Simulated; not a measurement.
Cost and result up the ladder for Ta(NSiMe3)(OH)3 (C3H12NO3SiTa) (21 atoms). Charge 0, multiplicity 1. Geometry: PBE0-D4/def2-SVP.

```xyz
21

Ta    0.841    1.236   -2.077
N     0.261    0.365   -0.636
Si   -0.314   -0.470    0.781
C    -2.190   -0.336    0.854
C     0.442    0.322    2.310
C     0.193   -2.279    0.682
H    -2.647   -0.770   -0.049
H    -2.597   -0.866    1.730
H    -2.505    0.717    0.919
H     0.086   -0.164    3.233
H     1.540    0.245    2.290
H     0.179    1.391    2.366
H    -0.248   -2.762   -0.204
H     1.287   -2.374    0.610
H    -0.139   -2.837    1.572
O    -0.354    2.684   -2.440
H    -1.153    3.014   -2.023
O     0.876    0.023   -3.554
H     0.654   -0.904   -3.666
O     2.598    1.902   -1.725
H     3.191    1.862   -0.972
```

The program on 4 threads of Arm Neoverse V1 on a shared host. Times are rough, and most runs start from the orbitals of an earlier one. CAM-B3LYP-D4/def2-TZVP serves as the yardstick here, not as an exact answer. Differences are given only for rows in sets of like size (and for xTB, whose basis is part of the method), since another set adds its own error. Binding counts from free atoms at the same level (Ta quartet, N quartet, Si triplet, C triplet, H doublet, O triplet; other spins of the atoms weren't run), without zero-point energy or a counterpoise term.

In the def2 sets Ta takes a core potential; there is no spin–orbit coupling. Correlated methods freeze 12 core orbitals; core or outer-core shells of Ta are correlated, in sets that lack core-valence functions.

Correlated methods converge slowly with the basis.

```csv
level,functions,wall time
PBE-D4/def2-SVP,208,4.1 s
PBE0-D4/def2-SVP,208,6.5 s
PBE-D4/def2-TZVP (with forces),366,9.1 s
PBE0-D4/def2-TZVP,366,15 s
CAM-B3LYP-D4/def2-TZVP,366,15 s
r2SCAN-D4/def2-TZVP,366,15 s
MP2/def2-TZVP,366,17 s
```

Estimate what each level gives for the binding energy per atom (eV).


```csv
level,binding energy per atom (eV),difference from CAM-B3LYP-D4/def2-TZVP (eV),remarks
PBE-D4/def2-SVP,4.36,–,–
PBE0-D4/def2-SVP,4.26,–,–
PBE-D4/def2-TZVP (with forces),4.36,0.08,–
PBE0-D4/def2-TZVP,4.25,-0.03,–
CAM-B3LYP-D4/def2-TZVP,4.28,0.00,–
r2SCAN-D4/def2-TZVP,4.28,0.00,–
MP2/def2-TZVP,4.23,-0.05,test for broken spin undecided
```
